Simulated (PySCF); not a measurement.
## Computed structure and properties of Tl(CN)3

System: Tl(CN)3 (singlet); start: template (C2v). Method: PySCF 2.14.0, RKS PBE0, Tl def2-SVP with ECP60, C def2-SVP, N def2-SVP; non-relativistic Hamiltonian with scalar-relativistic core potentials where named; density fitting; no spin-orbit coupling.

Input of the relaxation:

```python
mol = gto.M(atom='''
Tl    -0.26304     0.00000     0.00000
C     -0.26304     0.00000     2.23250
N     -0.26304     0.00000     3.40250
C     -0.26304    -0.00000    -2.23250
N     -0.26304    -0.00000    -3.40250
C      1.96946     0.00000     0.00000
N      3.13946     0.00000     0.00000''',
    basis={'Tl': 'def2-SVP', 'C': 'def2-SVP', 'N': 'def2-SVP'},
    ecp={'Tl': 'def2-SVP'},
    charge=0, spin=0)
mf = dft.RKS(mol, xc='PBE0')
mf.grids.atom_grid = (50, 194)
mf = mf.density_fit()  # fitting sets: Tl def2-universal-JKFIT, C def2-universal-JKFIT, N def2-universal-JKFIT
mf.conv_tol = 1e-08; mf.max_cycle = 55
mf.kernel(dm0)  # dm0: converged density of the start geometry
# quasi-Newton relaxation in Cartesian coordinates to a largest gradient under 0.00045 Eh/bohr, steps kept in the point group
```

Run from Python with OMP_NUM_THREADS=2; the lines above give its settings. Where DIIS fails, smearing, a level shift and second-order steps follow.
It took 65 s on 2 threads of Arm Neoverse V1, on a shared host, from the converged density of the start.

Course of the relaxation:

```
step  energy above end (eV)  largest force component within the symmetry (eV/Å)
   0                 1.2447                                               1.914
   1                 0.7621                                               1.568
   2                 0.3762                                               1.838
   3                 0.2210                                               0.522
   4                 0.1438                                               1.015
   5                 0.1033                                               0.820
   6                 0.0762                                               1.041
   7                 0.0523                                               0.403
  12                 0.0050                                               0.094
  13                 0.0027                                               0.078
  14                 0.0008                                               0.247
  15                 0.0001                                               0.017
  16                 0.0000                                               0.008
  17                 0.0000                                               0.006
```
(The steps between are left out.)

Relaxed geometry (D3h):

```xyz
7

Tl    0.5431    0.0000    0.0000
C    -0.5216    0.0000    1.8408
N    -1.1023    0.0000    2.8451
C    -0.5216    0.0000   -1.8408
N    -1.1023    0.0000   -2.8451
C     2.6692    0.0000    0.0000
N     3.8293    0.0000    0.0000
```

| contact | Å |
| --- | --- |
| Tl1–C2 (CN) | 2.127 |
| Tl1–C4 (CN) | 2.127 |
| Tl1–C6 (CN) | 2.126 |

On the finer grid (75, 302):

```yaml
HOMO: -10.39 eV
LUMO: -3.84 eV
Dipole_about_the_centre_of_mass: 0.01 D
Set_of_Mulliken_populations_of_Tl1_outside_the_core_potential: s 3.06, p 7.29, d 10.07
D3_BJ_dispersion_energy_not_in_the_energies: -0.162 eV
```

```csv
atom,Mulliken (e),Löwdin (e),spin (e)
Tl1,0.59,0.52,0.00
C2,-0.22,-0.16,0.00
N3,0.02,-0.01,0.00
C4,-0.22,-0.16,0.00
N5,0.02,-0.01,0.00
C6,-0.22,-0.16,0.00
N7,0.02,-0.01,0.00
```

On the grid (50, 194), as all that follows. Harmonic modes: a minimum within the noise of the softest modes; lowest 58 cm⁻¹ (negative: unstable), highest 2340 cm⁻¹, zero-point energy 0.615 eV.

Taking off one CN (charge -1, singlet; the rest: singlet) in vacuum, both parts rigid, costs 9.92 eV; the small basis without counterpoise inflates it. Most of it is the attraction of opposite charges; other ways to part are cheaper, and one spin state was tried for the rest.

Rigid scan of CN along the line from its metal:

```json
{"distance to C2 (Å)": "1.83", "energy (eV)": "0.991"}
{"distance to C2 (Å)": "1.93", "energy (eV)": "0.378"}
{"distance to C2 (Å)": "2.03", "energy (eV)": "0.082"}
{"distance to C2 (Å)": "2.13", "energy (eV)": "0.000"}
{"distance to C2 (Å)": "2.23", "energy (eV)": "0.062"}
{"distance to C2 (Å)": "2.33", "energy (eV)": "0.219"}
{"distance to C2 (Å)": "2.53", "energy (eV)": "0.692"}
{"distance to C2 (Å)": "2.83", "energy (eV)": "1.527"}
{"distance to C2 (Å)": "3.23", "energy (eV)": "2.546"}
{"distance to C2 (Å)": "3.73", "energy (eV)": "3.483"}
```

One start shape was tried, so this needn't be the lowest isomer.
